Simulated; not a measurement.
Reactions of C2H7GaSi, SMILES `[SiH3]C=[CH][GaH2]`.

Calculated with an electronic-structure code (gas phase, PBE0-D4/def2-TZVP geometries, no zero-point term in ΔE). CCSD(T)/CBS adds triple-zeta CCSD(T) − MP2 to the extrapolated MP2 energy (def2 sets, frozen cores). This one scheme is used for every species. Double bonds are as drawn, so ΔE can hold a change between cis and trans. Elements past krypton have def2 core potentials. For Ga, Sb outer-core shells are correlated without core-valence functions, which leaves a few kJ/mol of doubt a bond. Scalar relativity is left out up to krypton. One conformer a species, not always the lowest.

(1) Order these by ΔE at CCSD(T)/CBS, lowest first. (Estimate.)
A. `[SiH3]/C=[CH]\[GaH2]` + HCl → `[SiH3]/C=C/Cl` + `[GaH3]`
B. `[SiH3]/C=[CH]\[GaH2]` + `O[SiH](S)Cl` → `S[SiH](Cl)[O][GaH2]` + `C=C[SiH3]`
C. `[SiH3]/C=[CH]\[GaH2]` + H–F → `F/C=C/[SiH3]` + `[GaH3]`
D. `[SiH3]/C=[CH]\[GaH2]` + `[CH3][AlH][OH]` → `[CH3][AlH][O][SiH3]` + `C=[CH][GaH2]`
E. `[SiH3]/C=[CH]\[GaH2]` + `[OH][SbH2]` → `[GaH2][O][SbH2]` + `C=C[SiH3]`
F. `[SiH3]/C=[CH]\[GaH2]` + `FC([SiH3])B[SiH3]` → `F[CH]([GaH2])B[SiH3]` + `[SiH3]/C=C/[SiH3]`

Largest T1 diagnostic: 0.016, for `[GaH2][O][SbH2]`.

Answers

(1) D (-26.3 kcal/mol), B (-22.9 kcal/mol), E (-19.7 kcal/mol), F (-10.1 kcal/mol), A (+12.9 kcal/mol), C (+17.4 kcal/mol).

Wall-clock times of runs on species here: PBE0-D4/def2-TZVP vibrational analysis (16 runs), 1.2 s to 4 min each. They ran on 2 to 4 threads of various AMD EPYC, Arm Neoverse and Intel Xeon processors (where recorded), plus one NVIDIA H100 GPU for one of the runs. Some shared hosts and GPUs; development build.
